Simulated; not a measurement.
Computed with an electronic-structure code on PBE0-D4/def2-TZVP structures; ΔE is electronic, products minus reactants. CCSD(T)/CBS is the MP2 limit (def2-TZVPP, def2-QZVPP) plus CCSD(T) − MP2 in def2-TZVPP, frozen cores. This one scheme is used for every species. DFT in def2-TZVPP. B3LYP here is the variant with VWN-RPA as its local correlation; programs differ in this. Each species was taken in one conformer, which may not be the lowest.

Consider the formal exchange of groups at a B–O bond: `CCB(C)O` + BH₃ → `BB(C)CC` + H₂O.

`CCB(C)O`:

Cartesian coordinates in Å:
```
C -1.344 -1.414 -0.076
C -0.856 0.018 0.104
B 0.692 0.270 -0.088
C 1.345 1.672 0.175
O 1.525 -0.738 -0.473
H -1.131 -1.790 -1.082
H -2.423 -1.504 0.069
H -0.871 -2.095 0.640
H -1.382 0.685 -0.592
H -1.140 0.395 1.095
H 2.330 1.772 -0.285
H 1.477 1.807 1.256
H 0.710 2.498 -0.156
H 1.066 -1.576 -0.588
```

BH₃:

Z-matrix (Å, degrees):
```
B
H 1 1.193
H 1 1.193 2 120.0
H 1 1.193 2 120.0 3 180.0
```

`BB(C)CC`:

```xyz
15

B    -0.481    1.331    1.177
B    -0.295   -0.171    0.510
C    -0.647   -1.459    1.346
C     0.228   -0.370   -0.960
C     0.913    0.802   -1.652
H     0.369    1.854    1.846
H    -1.488    1.973    1.037
H    -0.913   -2.317    0.721
H    -1.404   -1.331    2.122
H     0.282   -1.733    1.868
H     0.846   -1.277   -1.015
H    -0.688   -0.646   -1.511
H     1.834    1.083   -1.135
H     1.177    0.574   -2.688
H     0.267    1.685   -1.668
```

H₂O:

Z-matrix (Å, degrees):
```
O
H 1 0.960
H 1 0.960 2 105.1
```

```tsv
species	B3LYP energy (Eh)
`CCB(C)O`	-219.98460
BH₃	-26.62450
`BB(C)CC`	-170.08380
H₂O	-76.46667
```

(1) Work out ΔE.

Largest T1 diagnostic among the species: 0.011.

Results:

(1) ΔE = (-170.08380) + (-76.46667) − (-219.98460) − (-26.62450) = 0.05863 Eh = +1.60 eV. CCSD(T)/CBS gives +1.55 eV.

From PBE to PBE0 (25 % exact exchange), in def2-TZVPP and without D4, ΔE moves by +0.05 eV. In def2-TZVPP, CCSD(T) changes the Hartree–Fock value by −0.13 eV (the triples alone add −0.00 eV) and MP2 changes it by −0.09 eV.

Wall times of runs on species here (3 to 15 atoms): PBE0-D4/def2-TZVPP single point (4 runs), 0.2 to 4.7 s each on 2 to 4 threads; CCSD(T)/def2-QZVPP single point (2 runs), 1.4 to 4.6 s each on 2 threads; PBE0-D4/def2-TZVP vibrational analysis (3 runs), 0.8 s to 3.1 min each on 2 to 4 threads; PBE0-D4/def2-TZVP relaxation (4 runs), 0.8 to 43 s each on 2 to 4 threads; MP2/def2-QZVPP single point (2 runs), 31 to 55 s each on 4 threads; CCSD(T)/def2-TZVPP single point (4 runs), 0.3 s to 16 min each on 2 to 4 threads. They ran on Arm Neoverse V1 or Arm Neoverse V2 (where recorded). Some hosts were shared with other jobs. The program was a development build.
